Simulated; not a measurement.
Starting geometry of a relaxation: C2H8F2Si2 (intended: SMILES C[Si@@H](F)[Si@@H](C)F), all coordinates scaled by 0.85.

```xyz
14

C      2.0843    -0.2491    -0.0741
Si     0.7199     0.2416     0.5690
F      0.7344     1.6693     0.6926
Si    -0.7233    -0.2807    -0.5463
C     -2.0874     0.2140     0.0945
F     -0.5614     0.3086    -1.8426
H      2.1875     0.1402    -0.9268
H      2.8029     0.0093     0.4790
H      2.0725    -1.1883    -0.1565
H      0.5801    -0.2747     1.6984
H     -0.7377    -1.5258    -0.6516
H     -2.1916    -0.1730     0.9480
H     -2.0743     1.1534     0.1746
H     -2.8060    -0.0449    -0.4583
```
Charge 0, spin multiplicity 1.

Task: Describe the outcome of relaxing it with PBE0/def2-TZVP, restricted.

Result: After 16 energy evaluations the energy has fallen by 250.7 kcal/mol and the intended bonds are there. The end point (C2): minimum.

Final geometry:
Distances (Å): C1–Si2 1.860, C1–H7 1.092, C1–H8 1.093, C1–H9 1.094, Si2–F3 1.613, Si2–Si4 2.357, Si2–H10 1.491, Si4–C5 1.860, Si4–F6 1.613, Si4–H11 1.491, C5–H12 1.094, C5–H13 1.092, C5–H14 1.093; angles (°): Si2–C1–H7 111.1, Si2–C1–H8 110.7, Si2–C1–H9 110.0, H7–C1–H8 108.6, H7–C1–H9 108.1, H8–C1–H9 108.1, C1–Si2–F3 108.8, C1–Si2–Si4 113.4, C1–Si2–H10 110.2, F3–Si2–Si4 108.5, F3–Si2–H10 106.4, Si4–Si2–H10 109.3, Si2–Si4–C5 113.4, Si2–Si4–F6 108.5, Si2–Si4–H11 109.3, C5–Si4–F6 108.8, C5–Si4–H11 110.2, F6–Si4–H11 106.4, Si4–C5–H12 110.0, Si4–C5–H13 111.1, Si4–C5–H14 110.7, H12–C5–H13 108.1, H12–C5–H14 108.1, H13–C5–H14 108.6.

Bonds are judged by distance (1.2 times the sum of covalent radii, 1.32 for bridging hydrogen, 1.5 where pieces are held stiffly; atoms across a flat four-ring of two O, N, S or halogen bridges, and doubly bridged s-block atoms, are not joined).
